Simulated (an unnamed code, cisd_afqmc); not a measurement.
Species: PH$_{4}$, charge 0, doublet.
wB97X-D3(BJ)/def2-SVP geometry:
```
P
H 1 1.4251
H 1 1.4251 2 93.46
H 1 1.4735 2 92.80 3 92.98
H 4 1.3610 1 168.09 2 -46.80
```
Charge 0, spin multiplicity 2.

Total energies in cc-pV(D+d)Z, 9 correlated electrons, 5 frozen orbitals. Open shells are spin-unrestricted; no spin-orbit coupling. Correlated methods leave the cores frozen. No relativity. AFQMC/CISD: phaseless, guided by CISD from CCSD amplitudes; bars are statistical, one sigma. Outlying blocks are dropped, and bars are widened where a walk drifts. Over all cases where full CI ran beside it in this data, AFQMC minus full CI had a median of +0.1 mEh and passed +0.4 mEh in a tenth of the cases.

```json
[
 {"method": "HF", "program": "unnamed code", "energy (Eh)": "-342.96127", "minus AFQMC/CISD (mEh)": "176.1 ± 0.1"},
 {"method": "MP2", "program": "unnamed code", "energy (Eh)": "-343.10081", "minus AFQMC/CISD (mEh)": "36.6 ± 0.1"},
 {"method": "CCSD", "program": "unnamed code", "energy (Eh)": "-343.13231", "minus AFQMC/CISD (mEh)": "5.1 ± 0.1"},
 {"method": "CCSD(T)", "program": "unnamed code", "energy (Eh)": "-343.13654", "minus AFQMC/CISD (mEh)": "0.9 ± 0.1"},
 {"method": "AFQMC/CISD", "program": "cisd_afqmc", "energy (Eh)": "-343.1374 ± 0.0001", "minus AFQMC/CISD (mEh)": "0.0"}
]
```

The unnamed code is a first-principles code.
